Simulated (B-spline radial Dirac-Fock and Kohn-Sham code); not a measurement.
The M5-N67N67 Auger spectrum of Sg⁺

System: Sg⁺, configuration 1s2 2s2 2p6 3s2 3p6 3d10 4s2 4p6 4d10 4f14 5s2 5p6 5d10 5f14 6s2 6p6 6d3 7s2 (predicted ground configuration).

Input file task.json (cfg lists n, l and occupation; rrms is the nuclear radius in fm):

```json
{"items": [{
  "Z": 106,
  "q": 1,
  "cfg": [[1, 0, 2], [2, 0, 2], [2, 1, 6], [3, 0, 2], [3, 1, 6], [3, 2, 10], [4, 0, 2], [4, 1, 6], [4, 2, 10], [4, 3, 14], [5, 0, 2], [5, 1, 6], [5, 2, 10], [5, 3, 14], [6, 0, 2], [6, 1, 6], [6, 2, 3], [7, 0, 2]],
  "A": 269,
  "rrms": 5.9666,
  "do": ["binding", "quiet", "double"]
}]}
```

Launch: `python xray_run.py task.json out`

The computed values come from a radial atomic solver: Dirac-Fock energy differences between relaxed states, corrected for Breit and QED terms. The two-hole levels come from diagonalising the Coulomb interaction among the jj configurations; intensities are independent-particle Coulomb rates. Kinetic energies are from the vacuum level. Correlation energy is missing from these numbers. Open outer shells are spectators and are not coupled to the holes.

```tsv
kinetic energy (eV)	J	leading jj holes (weight)	leading LS term (weight)	intensity (%)
3639.2	0	N6N6 (0.97)	¹S0 (0.59)	0.2
3654.1	2	N6N6 (0.98)	¹D2 (0.44)	1.0
3660.2	4	N6N6 (1.00)	³H4 (0.70)	0.7
3673.6	1	N6N7 (1.00)	³P1 (1.00)	0.3
3675.9	6	N6N7 (0.99)	¹I6 (0.93)	41.6
3677.7	2	N6N7 (0.96)	³P2 (0.57)	1.6
3684.1	3	N6N7 (1.00)	³F3 (1.00)	2.8
3684.5	4	N6N7 (1.00)	¹G4 (0.37)	6.6
3686.9	5	N6N7 (1.00)	³H5 (1.00)	9.3
3691.1	0	N7N7 (0.97)	³P0 (0.59)	0.5
3702.6	2	N7N7 (0.99)	¹D2 (0.53)	3.4
3709.6	4	N7N7 (1.00)	³F4 (0.60)	9.2
3711.3	6	N7N7 (0.99)	³H6 (0.93)	22.8
```

The strongest line, by its leading LS label ¹I6, lies at 3675.9 eV. The mean weight of the leading component is 0.99 in jj and 0.71 in LS coupling, so jj labels describe these levels better.
